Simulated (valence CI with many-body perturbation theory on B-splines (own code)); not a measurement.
**Energy levels of Th⁶⁶⁺**

Calculated by relativistic CI+MBPT: six valence electrons over a frozen Dirac-Fock core [Ar], radial functions for each j: 7 s, 7 p, 8 d, 6 f, 4 g, 1 h, with the one-electron correlation potential Σ1, the two-electron term Σ2, the three-electron term Σ3, Breit, model QED; selected CI, second order for the rest, scaled by the run's own slope (own B-spline code, finite nucleus).

No measured spectrum was set against this ion. As an estimate, large intervals hold to a few tenths of a per cent, small ones and those within an open d or f shell to about a per cent. Core correlation moves these levels by up to 13000 cm⁻¹, and in measured spectra 5 to 20 % of such shifts remained as error; rates that hang on mixing are uncertain with them. Among the levels kept, up to 820 cm⁻¹ of a level comes from second order outside the variational space, and about a tenth of that is noise between levels of different J, which matters for small intervals. The list stops below the first excitations out of the core. Only levels of the ground parity were solved; by the run's estimate the other parity begins above the list, which can be wrong where configurations are misplaced.

Levels 1 to 15 of 15, with energies above the lowest level, (3d3/2^4 3d5/2^2) J=4. "Leading %" is the weight of the configuration and term that name the level; weights of strongly mixed levels are sums over their largest components and can fall short, so below about 35 % the name and the second component can differ from the true leading terms, or belong to a minority configuration. In the jj column 3d3/2^4 stands for four electrons in 3d with j = 3/2. Lifetimes count E1, E2, E3, M1 and M2 decay at the calculated energies, and are blank where another channel may lead or the interval is too uncertain; long ones can be off by a factor of two.

```csv
No.,Configuration,Term,J,E (cm⁻¹),Leading %,Leading jj,Lifetime
1,3d6,3F,4,0,43,3d3/2^4 3d5/2^2 (99 %),
2,3d6,3P,2,88243,36,3d3/2^4 3d5/2^2 (99 %),19.6 s
3,3d6,3P,0,299480,58,3d3/2^4 3d5/2^2 (98 %),65.0 ms
4,3d6,5D,3,1366100,54,3d3/2^3 3d5/2^3 (99 %),15.9 ns
5,3d6,5D,4,1367000,47,3d3/2^3 3d5/2^3 (99 %),18.5 ns
6,3d6,5D,1,1420900,41,3d3/2^3 3d5/2^3 (99 %),13.8 ns
7,3d6,3H,6,1437700,63,3d3/2^3 3d5/2^3 (100 %),549 μs
8,3d6,3G,5,1443000,63,3d3/2^3 3d5/2^3 (100 %),86.9 ns
9,3d6,3F,2,1526300,46,3d3/2^3 3d5/2^3 (99 %),29.7 ns
10,3d6,3D,3,1540900,34,3d3/2^3 3d5/2^3 (100 %),52.9 ns
11,3d6,3P,0,1628700,55,3d3/2^3 3d5/2^3 (97 %),
12,3d6,1G,4,1689000,49,3d3/2^3 3d5/2^3 (99 %),1.75 μs
13,3d6,3P,1,1706000,74,3d3/2^3 3d5/2^3 (99 %),37.7 ns
14,3d6,3F,3,1710500,59,3d3/2^3 3d5/2^3 (100 %),76.5 ns
15,3d6,1D,2,1711000,29,3d3/2^3 3d5/2^3 (98 %),235 ns
```

The ionisation energy to 3d5 2D_5/2 of the next ion comes out as 7648.9 eV (NIST: 7650 ± 40 eV (theoretical)). All 15 levels together are meant to be complete up to 2717800 cm⁻¹.

Cost: the run behind this took 2.8 min of wall time on one thread of Intel Xeon at 2.3 GHz. The host was shared with other jobs, which can slow a run.
